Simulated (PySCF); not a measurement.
Compound: C7H3NSe2.
Geometry (PBE0-D3(BJ)/def2-SVP, Å), atoms numbered from 1 in this order:
```
atom  x, y, z in Å
C1    -2.794   -1.460   -0.068
C2    -2.005   -0.541    0.026
C3    -1.049    0.502    0.139
C4    -1.472    1.861    0.062
N5    -1.772    2.982    0.006
C6     0.288    0.222    0.322
Se7    0.913   -1.544    0.428
C8     2.697   -1.007    0.650
C9     2.988    0.300    0.670
Se10   1.605    1.552    0.476
H11   -3.499   -2.266   -0.152
H12    3.445   -1.795    0.758
H13    3.999    0.695    0.795
```

Level: CAM-B3LYP/def2-SVPD in PySCF, non-relativistic, on one gas-phase PBE0-D3(BJ)/def2-SVP geometry that isn't relaxed in the solvent. The solvent is an IEF-PCM continuum (Bondi radii, 1.10 Å for H, scaled by 1.2), and excitations are vertical TDDFT with non-equilibrium linear response and a frozen core. The model holds no explicit solvent molecules, cavitation or dispersion. Spin–orbit coupling is left out although an atom past zinc is present.

Gas-phase singlets (H = HOMO, L = LUMO):

```csv
state,E (eV),λ (nm),f,leading configuration
S1,3.731,332,0.000,H→L+1 94%
S2,3.828,324,0.325,H→L 97%
S3,4.758,261,0.016,H→L+2 92%
S4,4.942,251,0.000,H→L+3 51%
S5,5.265,235,0.002,H→L+5 48%
```

How does the list change in benzene (ε = 2.271)?

```csv
state,E (eV),λ (nm),f,leading configuration,change by rank (eV)
S1,3.647,340,0.419,H→L 98%,-0.084
S2,3.777,328,0.000,H→L+1 94%,-0.051
S3,4.839,256,0.021,H→L+2 90%,+0.081
S4,4.995,248,0.000,H→L+3 45%,+0.053
S5,5.226,237,0.003,H→L+5 46%,-0.039
```

Give the list for acetonitrile (ε = 35.69), n² = 1.81.

```
state  E (eV)  λ (nm)      f  leading configuration  change by rank (eV)
   S1   3.636     341  0.385                H→L 98%               -0.095
   S2   3.844     323  0.000              H→L+1 95%               +0.016
   S3   4.963     250  0.005              H→L+2 79%               +0.205
   S4   5.080     244  0.000              H→L+4 34%               +0.138
   S5   5.163     240  0.003              H→L+5 34%               -0.102
```

The ground-state energy changes by -0.391 eV from gas to acetonitrile. By how much does the total energy of gas-phase S2 change?

E(S2) = E(S0) + excitation energy, so it changes by -0.391 − 0.192 = -0.583 eV: it is lowered more than the ground state, which is what a red shift means. This is the vertical state, with the slow part of the continuum still set for S0.

How do the frontier levels move from gas to acetonitrile?

| orbital | gas (eV) | solvent (eV) | change (eV) | Löwdin shares, gas | Löwdin shares, solvent |
| --- | --- | --- | --- | --- | --- |
| LUMO+2 | 0.20 | 0.57 | +0.37 | C9 32 %, C8 32 %, Se10 11 %, Se7 10 % | C8 32 %, C9 32 %, Se10 11 %, Se7 11 % |
| LUMO+1 | -0.34 | -0.11 | +0.23 | Se10 31 %, Se7 30 %, C6 12 %, C9 6 % | Se10 29 %, Se7 26 %, C6 12 %, C9 6 % |
| LUMO | -0.99 | -0.96 | +0.03 | C6 31 %, C3 14 %, Se10 12 %, Se7 12 % | C6 32 %, Se7 13 %, Se10 13 %, C3 12 % |
| HOMO | -7.26 | -7.17 | +0.09 | Se10 18 %, Se7 17 %, C3 16 %, C1 9 % | Se10 17 %, Se7 16 %, C3 16 %, C8 9 % |
| HOMO-1 | -9.40 | -9.19 | +0.21 | Se7 38 %, Se10 29 %, C6 10 %, C9 10 % | Se7 38 %, Se10 31 %, C6 10 %, C9 9 % |
| HOMO-2 | -9.72 | -9.58 | +0.14 | C1 18 %, C2 17 %, C6 16 %, C8 14 % | C1 18 %, C2 17 %, C6 16 %, C8 15 % |
| HOMO-3 | -9.93 | -9.92 | +0.01 | C2 41 %, C1 39 %, C3 4 % | C2 41 %, C1 39 %, C3 4 % |

The HOMO–LUMO gap goes from 6.26 to 6.21 eV.

Time and hardware: 3 timed runs behind this (TDDFT CAM-B3LYP/def2-SVPD; inputs of 13 atoms) took 2.1 to 2.5 min of wall time each, on one thread (processor not recorded).
